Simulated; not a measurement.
Someone proposes this structure and relaxes it. [BCl4]−, start shape: square pyramidal with the centre at the apex.

```xyz
5

B      0.0000     0.0000     0.6404
Cl     1.7166     0.0000    -0.1601
Cl     0.0000     1.7166    -0.1601
Cl    -1.7166     0.0000    -0.1601
Cl     0.0000    -1.7166    -0.1601
```
Charge -1, spin multiplicity 1.

Problem. Does this structure survive relaxation with PBE0-D3(BJ)/def2-TZVPD, restricted as run, and what comes out?

Solution. After 6 energy evaluations the energy has fallen by 133.9 kcal/mol and the intended bonds are there, in a shape that is square planar. The end point (D4h): saddle of order 2, 157i, 77i cm⁻¹. The lowest imaginary mode moves mainly Cl2, Cl3, Cl4, Cl5.
Displaced along the imaginary mode, the structure relaxes by a further 82.6 kcal/mol and now the bonds are those of the previous point, in a shape that is tetrahedral (now against before: B–Cl 1.86 against 1.97 Å; sorted bond angles differing by up to 71°). The end point (Td): minimum.

Final geometry:
```xyz
5

B      0.0000     0.0000     0.0000
Cl     1.5196     0.0000    -1.0745
Cl     0.0000     1.5196     1.0745
Cl    -1.5196     0.0000    -1.0745
Cl     0.0000    -1.5196     1.0745
```

Bonds are judged by distance (1.2 times the sum of covalent radii, 1.32 for bridging hydrogen, 1.5 where pieces are held stiffly; atoms across a flat four-ring of two O, N, S or halogen bridges, and doubly bridged s-block atoms, are not joined).
